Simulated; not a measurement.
Isoelectronic series with 12 electrons, each ion in its NIST ground configuration. All-electron calculation, scalar-relativistic Kohn-Sham, PBEsol, spin-unpolarised, spherical densities, point nucleus. Program: a radial shooting solver on a logarithmic mesh with Libxc functionals. Total energies (hartree) and orbital eigenvalues (Ry):

ion,configuration,E (hartree),3s,2p,2s
Mg,[Ne] 3s2,-199.84038,-0.34393,-3.42144,-5.85001
Ca8+,[Ne] 3s2,-657.32651,-13.12476,-36.60085,-42.32588
Ni16+,[Ne] 3s2,-1392.24396,-40.71316,-102.4614,-112.1558
Kr24+,[Ne] 3s2,-2411.55116,-83.19863,-201.0875,-216.0902
Ru32+,[Ne] 3s2,-3725.57437,-141.0951,-333.0461,-355.7474
Te40+,[Ne] 3s2,-5348.33419,-215.1583,-499.1288,-533.4369
Nd48+,[Ne] 3s2,-7298.3543,-306.4202,-700.3367,-752.3090
Er56+,[Ne] 3s2,-9599.9244,-416.2642,-937.8855,-1016.618
Os64+,[Ne] 3s2,-12285.0714,-546.5468,-1213.216,-1332.145
Po72+,[Ne] 3s2,-15396.7464,-699.7962,-1528.011,-1706.882
U80+,[Ne] 3s2,-18994.2584,-879.5476,-1884.207,-2152.232
Fm88+,[Ne] 3s2,-23163.2539,-1090.957,-2284.013,-2685.210
Hs96+,[Ne] 3s2,-28036.0325,-1342.038,-2729.902,-3332.994

Timing: 13 timed runs behind this needed 0.06 to 0.08 s of wall time each (median 0.07 s), on one thread (processor not recorded).
